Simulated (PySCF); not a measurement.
The PySCF input:
```python
from pyscf import gto, scf, dft

mol = gto.M(
    atom='''
Ge   -0.000000   -0.000000   -1.458150
Te    0.000000    0.000000    0.897323
''',
    basis='def2-svpd',
    ecp={'Te': 'def2-svpd'},
    charge=0,
    spin=0,
    verbose=4,
)

mf = dft.RKS(mol)
mf.xc = 'wb97m_v'
mf.grids.atom_grid = (99, 590)
mf.grids.prune = None
mf.kernel()
```

**Question.** Give the nuclear repulsion energy at the level WB97M-V/def2-SVPD (PySCF).

**Answer.** 172.5378 Eh

**Question.** What is the computed total energy (WB97M-V/def2-SVPD)?

**Answer.** -2344.651850 Ha

**Question.** Predict the HOMO-LUMO gap from WB97M-V/def2-SVPD.

**Answer.** 8.08 eV

**Question.** What is the computed dipole moment (WB97M-V/def2-SVPD)?

**Answer.** 1.59 D

**Question.** Give the number of basis functions at the level WB97M-V/def2-SVPD.

**Answer.** 73

**Question.** Estimate the Mulliken (on the basis functions themselves) charges in atom order that WB97M-V/def2-SVPD returns for this input.

**Answer.** Ge1 0.14, Te2 -0.14

**Question.** Roughly what does it cost on one core?

**Answer.** about 80 core-seconds (a rough figure).
